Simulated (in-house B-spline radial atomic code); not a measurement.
Inner-shell binding energies (edges) and X-ray emission energies of free atoms and ions, as differences of relaxed hole-state energies with first-order Breit, QED and recoil terms, without correlation or multiplet splittings, in NIST's listed ground configurations. For neutral atoms such line energies lie within some 1 to 5 eV of tabulated X-ray lines (up to 20 eV for the heaviest). Removing outer electrons raises all edges nearly alike, so lines move far less than edges. K = 1s, L1 = 2s, L2 = 2p1/2, L3 = 2p3/2, M3 = 3p3/2. A dash marks a subshell that is part filled or wasn't run, or a line left out. Computed with an all-electron radial atomic-structure program (B-spline basis): Dirac-Hartree-Fock, average of the configuration, finite nuclei.

```
 ion     configuration  K edge (eV)  L1 edge (eV)  L3 edge (eV)  K-L2 (eV)  K-M3 (eV)
  Pa  [Rn] 5f2 6d1 7s2       112598         21119       16735.4    92280.3     108413
 Pa+      [Rn] 5f2 7s2       112607       21127.3       16743.7    92280.2     108413
Pa2+      [Rn] 5f2 6d1       112612       21132.9       16749.3    92280.4     108413
Pa3+          [Rn] 5f2       112623       21143.1       16759.6    92280.3     108413
```

Time and hardware: 24 timed runs behind this took 1.4 to 3.7 s of wall time each (median 2.1 s), on one thread (processor not recorded).
